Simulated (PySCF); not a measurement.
**3-cyanobenzaldehyde (c1(C#N)cccc(C=O)c1, C8H5NO)**

Geometry (Å), atoms numbered from 1 in this order:
```xyz
15

N     3.8906   -1.2569   -0.0747
C     2.8182   -0.8174   -0.0717
C     1.4949   -0.2663   -0.0677
C     1.3185    1.1276   -0.0043
C     0.0384    1.6700    0.0000
C    -1.0708    0.8289   -0.0585
C    -0.9012   -0.5567   -0.1217
C    -2.0816   -1.4534   -0.1847
O    -2.0164   -2.6535   -0.2419
C     0.3820   -1.1084   -0.1264
H     2.1955    1.7761    0.0412
H    -0.0924    2.7528    0.0494
H    -2.0816    1.2476   -0.0555
H    -3.0686   -0.9239   -0.1756
H     0.4903   -2.1939   -0.1763
```

Level of theory: quadratic response CAM-B3LYP/aug-cc-pVDZ first hyperpolarisability, Taylor convention, gas phase in PySCF 2.14.0. Geometry: PBE0-D3(BJ)/def2-SVP.

Question: What is the first hyperpolarisability, and how does it disperse?

Answer: In au, Taylor convention; the vector part is βᵢ = ⅓ Σⱼ (βᵢⱼⱼ + βⱼᵢⱼ + βⱼⱼᵢ); β∥ is 3/5 of the vector part along the dipole, the dipole points from − to +:
```csv
process,λ (nm),β vector norm,β∥,β HRS,depolarisation ratio
"static β(0;0,0)",∞,237.7,-82.0,110.2,3.68
"second harmonic β(−2ω;ω,ω)",1907,260.0,-86.2,119.5,3.75
"Pockels β(−ω;ω,0)",1907,244.8,-83.3,–,–
"second harmonic β(−2ω;ω,ω)",1064,321.9,-97.0,145.3,3.96
"Pockels β(−ω;ω,0)",1064,261.7,-86.5,–,–
```

Question: Which lowest excitations, dipole and polarisabilities go with it?

Answer: S1 3.83 eV (f = 0.000); S2 4.87 eV (f = 0.009); S3 5.39 eV (f = 0.118); dipole 5.76 D; isotropic α 102.9 au static, 103.4 au at 1907 nm, 104.4 au at 1064 nm, 104.8 au at 953.5 nm, 109.6 au at 532 nm.

Timing: the PySCF run behind this (15 atoms in its input) needed 2 min of wall time on one thread of Arm Neoverse N1, with a peak memory of 1.2 GiB. The host was shared, so the time is rough.
